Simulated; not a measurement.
Species: Rf2+. Configuration: [Rn] 5f14 6d2 (not the ground configuration). All-electron calculation, scalar-relativistic Kohn-Sham, r2SCAN, spin-polarised, spherical densities, finite nucleus; open shells are filled with parallel spins first (spin-orbit coupling, left out, can overturn this in heavy ions); meta-GGA in the generalised Kohn-Sham scheme; Fermi nuclear charge, rms radius 5.95 fm (estimated from 0.836 A^(1/3) + 0.57 fm). Program: a radial shooting solver on a logarithmic mesh with Libxc functionals.

Normalised radial functions P(r) = r R(r), r in bohr:

```
   r/bohr * 6s down, o 6p down, + 5f down (the largest magnitude, 1.14, reaches the edge; | marks zero, & curves that meet)
 0.002691                             &   *
 0.003706                             +o  *
 0.005063                             +o  *
 0.006917                             + o*
  0.00945                             + &
  0.01291                            *+  o
  0.01778                          *  +   o
  0.02429                        *    +    o
  0.03318                        *    +   o
  0.04533                           * |&
  0.06193                          o  |  +*
   0.0846                       o     |    +  *
   0.1165                         o   |   *     +
   0.1592                       *     |  o          +
   0.2175                   *         |       o     +
   0.2971                             |* o  +
   0.4058                    o+       |              *
   0.5544       +          o          |      *
   0.7635  +          *               |   o
    1.043  *    +                     |                   o
    1.425         *      +            |                      o
    1.947                     * +     |             o
     2.66                           & |     o
    3.634                            +*o
    5.004                             &
    6.836                             &
    9.339                             &
```

6s down: eigenvalue -93.684 eV, 5 radial nodes at r = 0.0121, 0.0514, 0.133, 0.290, 0.614 bohr, <r> = 1.14 bohr, 90 % of the charge inside 1.62 bohr. 6p down: eigenvalue -48.997 eV, 4 radial nodes at r = 0.0504, 0.143, 0.322, 0.708 bohr, <r> = 1.44 bohr, 90 % of the charge inside 2.08 bohr. 5f down: eigenvalue -32.919 eV, 1 radial node at r = 0.344 bohr, <r> = 0.933 bohr, 90 % of the charge inside 1.46 bohr.

Cost: the calculation behind this took 0.31 s on one thread (processor not recorded).
